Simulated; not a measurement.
Reactions of `CN[SiH2][AsH2]`.

Gas-phase electronic energies from the program, PBE0-D4/def2-TZVP geometries. CBS: MP2 limit from def2 TZ/QZ plus the TZ coupled-cluster correction, frozen cores. This one scheme is used for every species. DFT in def2-TZVPP. For As, Se outer-core shells are correlated without core-valence functions, which leaves a few kJ/mol of doubt a bond. Scalar relativity is left out up to krypton. Each species was taken in one conformer, which may not be the lowest.

```json
{"reaction": "`CN[SiH2][AsH2]` + NH₃ → `CN[SiH2]N` + `[AsH3]`", "CCSD(T)/CBS(def2) (kJ/mol)": "-30"}
{"reaction": "`CN[SiH2][AsH2]` + `C=C` → `C=C[SiH2][AsH2]` + CH₃NH₂", "CCSD(T)/CBS(def2) (kJ/mol)": "?"}
{"reaction": "`CN[SiH2][AsH2]` + `C[SeH]` → `C[Se][AsH2]` + `CN[SiH3]`", "CCSD(T)/CBS(def2) (kJ/mol)": "?"}
{"reaction": "`CN[SiH2][AsH2]` + `N[SiH](C=O)CCl` → `CN[SiH2]CCl` + `N[SiH]([AsH2])C=O`", "CCSD(T)/CBS(def2) (kJ/mol)": "0"}
{"reaction": "`CN[SiH2][AsH2]` + H₂ → `CN[SiH3]` + `[AsH3]`", "CCSD(T)/CBS(def2) (kJ/mol)": "14"}
{"reaction": "`CN[SiH2][AsH2]` + `C=C[SiH2]BN` → `CN[SiH2]BN` + `C=C[SiH2][AsH2]`", "CCSD(T)/CBS(def2) (kJ/mol)": "-2"}
{"reaction": "`CN[SiH2][AsH2]` + H₂ → `[SiH3][AsH2]` + CH₃NH₂", "CCSD(T)/CBS(def2) (kJ/mol)": "27"}
{"reaction": "`CN[SiH2][AsH2]` → `NC([SiH3])[AsH2]`", "CCSD(T)/CBS(def2) (kJ/mol)": "?"}
{"reaction": "`CN[SiH2][AsH2]` + CH₃OH → `CN[SiH2]OC` + `[AsH3]`", "CCSD(T)/CBS(def2) (kJ/mol)": "-80"}
{"reaction": "`CN[SiH2][AsH2]` + CH₃OH → `OC[SiH2][AsH2]` + CH₃NH₂", "CCSD(T)/CBS(def2) (kJ/mol)": "61"}
```

Task: Fill in the missing values. (An estimate is asked.)

Result: Computed: `CN[SiH2][AsH2]` + `C=C` → `C=C[SiH2][AsH2]` + CH₃NH₂: +43.8 kJ/mol; `CN[SiH2][AsH2]` + `C[SeH]` → `C[Se][AsH2]` + `CN[SiH3]`: -2.0 kJ/mol; `CN[SiH2][AsH2]` → `NC([SiH3])[AsH2]`: +114.8 kJ/mol.

Largest T1 diagnostic: 0.013, for `N[SiH]([AsH2])C=O`.

Wall times of runs on species here (2 to 14 atoms): PBE0-D4/def2-TZVPP single point (21 runs), 0.05 to 5.5 s each on 2 to 4 threads, plus one NVIDIA H100 GPU for 2 of the runs; CCSD(T)/def2-TZVPP single point (21 runs), 0.1 s to 5.9 min each on 2 to 4 threads, plus one NVIDIA H100 GPU for 2 of the runs. They ran on various AMD EPYC, Arm Neoverse and Intel Xeon processors (where recorded). Some hosts and some GPUs were shared, and the program was a development build.
